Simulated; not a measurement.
The numbers below are computed, except where a source is named.
Es3+, 96 electrons, occupied as [Xe] 4f14 5d10 5f10 6s1 6p6 6d1 (not the ground configuration).

Code: a radial shooting solver on a logarithmic mesh with Libxc functionals. Model: Dirac Kohn-Sham, PBEsol, spin-unpolarised, spherical densities, point nucleus; open shells fill j = l - 1/2 first.

Energy parts (Ry):
total: -67990.3258
kinetic: 87493.3980
electron-nucleus: -179246.7830
Hartree: 24845.7346
exchange-correlation: -1082.6754

Orbitals (lengths in bohr, moments of r in powers of bohr; <r^-3> diverges for s and p1/2; r(max) is where P^2 peaks):
orbital	occ.	eigenvalue (Ry)	<1/r>	r(max)	<r>	<r^-3>
1s1/2	2	-10213.62	141.9	0.007035	0.01217	-
2s1/2	2	-1964.576	36.47	0.04316	0.05022	-
2p1/2	2	-1897.822	36.28	0.03012	0.04024	-
2p3/2	4	-1489.544	24.82	0.04002	0.05149	46270
3s1/2	2	-508.9785	13.11	0.1225	0.1313	-
3p1/2	2	-478.8298	12.98	0.1129	0.1229	-
3p3/2	4	-382.9417	9.938	0.1324	0.1430	11850
3d3/2	4	-337.0084	9.843	0.1011	0.1227	2126
3d5/2	6	-318.4718	9.282	0.1062	0.1285	1562
4s1/2	2	-136.7985	5.620	0.2716	0.2836	-
4p1/2	2	-122.9703	5.498	0.2670	0.2808	-
4p3/2	4	-97.05125	4.454	0.3040	0.3194	3258
4d3/2	4	-75.62371	4.281	0.2907	0.3133	557.4
4d5/2	6	-71.00515	4.083	0.3009	0.3244	397.2
4f5/2	6	-42.76137	3.843	0.2515	0.3076	102.5
4f7/2	8	-41.48683	3.769	0.2559	0.3129	94.92
5s1/2	2	-33.20414	2.546	0.5536	0.5777	-
5p1/2	2	-27.55388	2.429	0.5657	0.5960	-
5p3/2	4	-20.88432	2.030	0.6396	0.6770	833.4
5d3/2	4	-12.71371	1.813	0.6782	0.7411	122.0
5d5/2	6	-11.72359	1.734	0.7014	0.7686	85.32
5f5/2	6	-2.80836	1.245	0.8329	1.061	12.15
5f7/2	4	-2.66460	1.212	0.8496	1.090	10.94
6s1/2	1	-6.61540	1.076	1.156	1.256	-
6p1/2	2	-4.89708	0.9621	1.248	1.385	-
6p3/2	4	-3.77203	0.7975	1.448	1.619	133.4
6d3/2	1	-1.88724	0.5747	1.866	2.201	11.36
6d5/2	0	-1.79688	0.5484	1.949	2.296	7.753
7s1/2	0	-1.84323	0.4385	2.669	2.911	-
7p1/2	0	-1.43776	0.3781	3.076	3.358	-
7p3/2	0	-1.25084	0.3321	3.534	3.797	23.65

The highest occupied level is 6d3/2 at -25.677 eV. Summed over all electrons, <r^2> = 51.22 bohr^2, which gives a Langevin (diamagnetic) susceptibility term of -40.6 x 10^-6 cm^3/mol.

Time and hardware: the calculation behind this took 0.27 s (wall time) on one thread (processor not recorded).
